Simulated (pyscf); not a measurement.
**Routes from H₃C–CH₂–SiH₂• (SMILES CC[SiH2])**

Candidate steps break at most two bonds and form at most two. Each was searched with GFN2-xTB (tblite) first. Single points on ωB97X-D3(BJ)/def2-SVP structures (PySCF, gas phase). Energies: ωB97M-D3(BJ)/def2-TZVP, kcal/mol, from the reactant's lowest minimum found, doublet surface; ΔG‡ with ideal gas, 1 atm, RRHO with modes under 100 cm⁻¹ raised to 100, one conformer, R ln 2 for chiral ones without a mode under 150 cm⁻¹.

| products | type | ΔE‡ | ΔE | ΔG‡ 298 K | ΔG‡ 900 K | ν‡ (cm⁻¹) |
|---|---|---|---|---|---|---|
| •H₂C–CH₂–SiH₃ | hydrogen shift | 40.2 | +8.4 | 36.0 | 36.7 | 1772i |
| H₃C–CH•–SiH₃ | hydrogen shift | 46.9 | +6.0 | 42.7 | 42.3 | 1843i |

Plain bond fissions and candidates not yet searched are not listed, and one of them may be faster. Each barrier is that of the saddle found; lower ones may exist.
